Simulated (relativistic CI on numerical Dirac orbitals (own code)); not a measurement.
Fr⁶⁴⁺: sensitivity of the levels to the model

Base calculation: Dirac-Coulomb-Breit CI, separate exchange-only KLI orbitals for each configuration, QED by a radiative potential, unscaled Slater integrals.

CI space (outside the closed core [Ne]): 3s2 3p6 3d5, 3s2 3p5 3d6, 3s2 3p4 3d7, 3s 3p6 3d6, 3p6 3d7, 3s 3p5 3d7, 3s2 3p6 3d4 4s, 3s2 3p6 3d4 4p, 3s2 3p4 3d6 4s, 3s2 3p6 3d4 4d, 3s2 3p4 3d6 4p, 3s2 3p5 3d5 4s, 3s2 3p6 3d4 4f, 3s 3p5 3d6 4s, 3s2 3p5 3d5 4p, 3s 3p5 3d6 4p, 3s2 3p6 3d3 4s2, 3s 3p6 3d5 4s, 3s2 3p6 3d3 4s 4p, 3p6 3d6 4p. Levels of other configurations are missing.

The lowest level and the first level of each name with at least 55 % of one term (blank where a level has no safe partner in the second run):

```json
{"Level": "3s2 3p6 3d5 2D_5/2", "Base (eV)": "0.000", "Shift (eV)": "0.000"}
{"Level": "3s2 3p6 3d5 2D_3/2", "Base (eV)": "194.690", "Shift (eV)": "-0.375"}
{"Level": "3s2 3p6 3d5 4G_9/2", "Base (eV)": "301.187", "Shift (eV)": "-0.743"}
{"Level": "3s2 3p6 3d5 2I_13/2", "Base (eV)": "304.238", "Shift (eV)": "-0.746"}
{"Level": "3s2 3p6 3d5 4D_1/2", "Base (eV)": "308.725", "Shift (eV)": "-0.741"}
{"Level": "3s2 3p6 3d5 2G_7/2", "Base (eV)": "320.067", "Shift (eV)": "-0.740"}
{"Level": "3s2 3p6 3d5 4F_5/2", "Base (eV)": "323.345", "Shift (eV)": "-0.739"}
{"Level": "3s2 3p6 3d5 2P_3/2", "Base (eV)": "362.079", "Shift (eV)": "-0.736"}
{"Level": "3s2 3p5 3d6 4H°_13/2", "Base (eV)": "683.374", "Shift (eV)": "+1.002"}
{"Level": "3s2 3p5 3d6 4I°_15/2", "Base (eV)": "693.100", "Shift (eV)": "+1.004"}
```

At this charge energies of transitions that change n are usually good to better than 1 %, and those within a shell (Δn = 0) to a few per cent.

(1) One thing was changed in a second run, which moved the levels as shown. Which?
A. Breit term removed
B. QED terms removed
C. configuration mixing switched off

## Answers

(1) B. QED terms removed. QED shifts follow the density of s (and p1/2) electrons at the nucleus, so configurations move by their count of such electrons; where none moves, the smaller shifts of p3/2 electrons and of j = l + 1/2 against j = l − 1/2 set the pattern.

LS names give the leading component of a level, which can be under half, so a name can repeat, a term be missing and a line seem to break the LS rules.

Of two timed runs behind this, the shorter took 11 s of wall time and the longer 12 s, on one thread (processor not recorded).
